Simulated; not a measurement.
Program: an electronic-structure code.

Input file:

```yaml
crystal:
  periodic: [false, false, false]
  atoms:
    - { symbol: C, position_ang: [0.1676, -1.844451, -0.12242] }
    - { symbol: Si, position_ang: [0.65613, -0.097602, 0.259524] }
    - { symbol: F, position_ang: [1.622177, 0.461367, -0.937619] }
    - { symbol: C, position_ang: [-0.872717, 1.029447, 0.241931] }
    - { symbol: F, position_ang: [-1.716995, 0.603844, -0.78854] }
    - { symbol: S, position_ang: [-0.425259, 2.775763, 0.096088] }
    - { symbol: H, position_ang: [-0.455386, -1.859836, -1.030376] }
    - { symbol: H, position_ang: [-0.426987, -2.269037, 0.703092] }
    - { symbol: H, position_ang: [1.043258, -2.492638, -0.281158] }
    - { symbol: H, position_ang: [1.388522, 0.069685, 1.543398] }
    - { symbol: H, position_ang: [-1.441299, 0.969833, 1.189082] }
    - { symbol: H, position_ang: [0.538055, 2.598523, -0.839004] }
basis:
  gaussian: { orbitals: def2-SVP }
hamiltonian:
  xc: r2scan
neb:
  order_check: false
  images: 7
  f_tol: 0.05
  max_iterations: 8
  initial_path: idpp
  max_displacement: 0.5
  optimiser: fire
  final_atoms:
    - { symbol: C, position_ang: [0.15763378, -1.84679329, -0.08218952] }
    - { symbol: Si, position_ang: [0.60592638, -0.1036951, 0.3603381] }
    - { symbol: F, position_ang: [1.75903674, 0.42877113, -0.67169251] }
    - { symbol: C, position_ang: [-0.88414891, 1.04370779, 0.09220679] }
    - { symbol: F, position_ang: [-1.56409018, 0.6186101, -1.05344881] }
    - { symbol: S, position_ang: [-0.39258126, 2.78223189, 0.00406654] }
    - { symbol: H, position_ang: [-0.57690875, -2.25202467, 0.63281008] }
    - { symbol: H, position_ang: [1.03628607, -2.51046093, -0.08250682] }
    - { symbol: H, position_ang: [-0.30079936, -1.86372378, -1.08332154] }
    - { symbol: H, position_ang: [1.12733927, 0.06415013, 1.7433172] }
    - { symbol: H, position_ang: [-1.59444351, 1.00164038, 0.93945404] }
    - { symbol: H, position_ang: [0.70384874, 2.58248435, -0.76503554] }
  n_images: 5
```

Command:

```bash
$ dft run input.yaml --threads 2 --pin off --max-ram 3072MiB --backend cpu --events-out ev --progress --plain --runs-dir out
```

Task: What does the program answer?

Result: The program refused the input.

```
Error: YAML parse error: error: line 41 column 3: unknown field `n_images`, expected one of images, spring, climbing, order_check, relax_end_points, f_tol, exx_force_gate, max_iterations, max_displacement, density_extrapolation, optimiser, initial_path, freeze_fraction, magnetization_jump, magnetization_bend, levels_near_fermi, parallel_images, constraints, final_atoms
  --> <input>:41:3
   |
39 |     - { symbol: H, position_ang: [-1.59444351, 1.00164038, 0.939454…
40 |     - { symbol: H, position_ang: [0.70384874, 2.58248435, -0.765035…
41 |   n_images: 5
   |   ^ unknown field `n_images`, expected one of images, spring, climbing, order_check, relax_end_points, f_tol, exx_force_gate, max_iterations, max_displacement, density_extrapolation, optimiser, initial_path, freeze_fraction, magnetization_jump, magnetization_bend, levels_near_fermi, parallel_images, constraints, final_atoms
```

Run time: the r2SCAN/def2-SVP path search behind this (12 atoms in its input) lasted 0.03 s of wall time on 2 threads of Intel Xeon Platinum 8488C (Sapphire Rapids). The host was shared with other jobs. The program was a development build.
